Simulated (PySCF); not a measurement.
# Relative stability

Two relaxed structures of C2H3BS, closed shell (PBE0-D4/def2-TZVP; forces vanish, vibrations not checked).

A:

C1  (-1.499, -0.204, -1.239)
C2  (-0.422, 0.147, -0.822)
B3  (0.887, 0.574, -0.312)
S4  (2.319, 1.041, 0.243)
H5  (-2.450, -0.514, -1.607)
H6  (-0.523, -0.731, 2.669)
H7  (-0.755, -0.027, 2.759)
(Å)

B:

C1  (-1.314, 0.178, -1.051)
C2  (-0.639, 0.224, 0.017)
B3  (0.291, 0.249, 1.087)
S4  (1.981, -0.682, 0.530)
H5  (2.954, 0.203, 0.831)
H6  (0.387, 0.587, 2.222)
H7  (1.910, -0.346, -0.770)
(Å)

Computed with PySCF 2.14 with density fitting (its default auxiliary sets; JK sets also for MP2 and CCSD(T)) (basis: def2-TZVPP); correlated methods freeze the cores. B3LYP uses VWN-RPA correlation.

(1) Which structure is lower at CCSD(T), and by how much? (An estimate is asked for; the value comes from the calculation.)

The T1 diagnostic stays at or below 0.018.

Answers

(1) The calculation gives: A, by 2.913 eV (electronic energy, against the other). By their contacts, A is a complex of C₂HBS ([CH][C][B][S]) + H₂ and B is C₂H₃BS ([C][C][BH][SH2]).

All methods give the same order:

| method | E(B) − E(A) (eV) |
| --- | --- |
| PBE-D4 | 2.777 |
| r2SCAN-D4 | 2.849 |
| PBE0-D4 | 2.744 |
| B3LYP-D4 | 2.846 |
| wB97M-V | 2.758 |
| HF | 2.798 |
| MP2 | 3.148 |
| CCSD | 2.910 |
| CCSD(T) | 2.913 |

Labels in which every atom is bracketed show which atoms are joined, not bond orders.

For scale, one of the runs: CCSD(T)/def2-TZVPP, 177 basis functions, launched by `OMP_NUM_THREADS=2 python run.py`. Hardware: 2 CPU threads of an Intel Xeon Platinum 8375C, shared host. Wall time 4.5 min; peak host memory 1.6 GiB.
